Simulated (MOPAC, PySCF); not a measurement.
[Zn(OCH3)2], neutral singlet in the gas phase. 

Cartesian coordinates (Å):
```xyz
11

Zn    -0.0879    -0.2096    -0.1417
O     -1.1952    -0.5442     1.2135
C     -1.9238    -1.7422     1.3444
H     -2.6492    -1.9252     0.5110
H     -2.5250    -1.6918     2.2824
H     -1.2832    -2.6572     1.4264
O      1.0756     0.4546    -1.3163
C      1.4936    -0.2339    -2.4716
H      2.0125    -1.2036    -2.2601
H      2.2260     0.4038    -3.0200
H      0.6651    -0.4574    -3.1913
```
Charge 0, multiplicity 1.

All levels are single points at this geometry (BP86-D3(BJ)/def2-SVP); Pople sets use spherical d functions. Orbital energies aren't observables, and empty levels follow the basis.

```
level                                  HOMO (eV)  LUMO (eV)  gap (eV)  dipole (D)  vertical IE, Delta-SCF (eV)
-------------------------------------  ---------  ---------  --------  ----------  ---------------------------
PBE-D3(BJ)/def2-TZVP in PySCF              -5.78      -2.06      3.72        1.95                            –
TPSSh-D3(BJ)/def2-TZVP in PySCF            -6.46      -1.51      4.96        2.05                            –
B3LYP/3-21G in PySCF                       -6.29      -1.04      5.24        2.49                            –
B3LYP/6-31G* (LANL2DZ on Zn) in PySCF      -6.66      -1.29      5.37        2.11                         8.87
B3LYP/LANL2DZ in PySCF                     -6.76      -1.49      5.27        2.99                            –
BP86/6-31G* (LANL2DZ on Zn) in PySCF       -5.46      -1.93      3.53        1.93                            –
HF/6-31G* (LANL2DZ on Zn) in PySCF        -10.99       1.83     12.82        2.62                         8.37
AM1 in MOPAC                              -10.50       0.06     10.56        2.56                            –
PM7 in MOPAC                               -9.71       0.55     10.27        3.55                            –
```
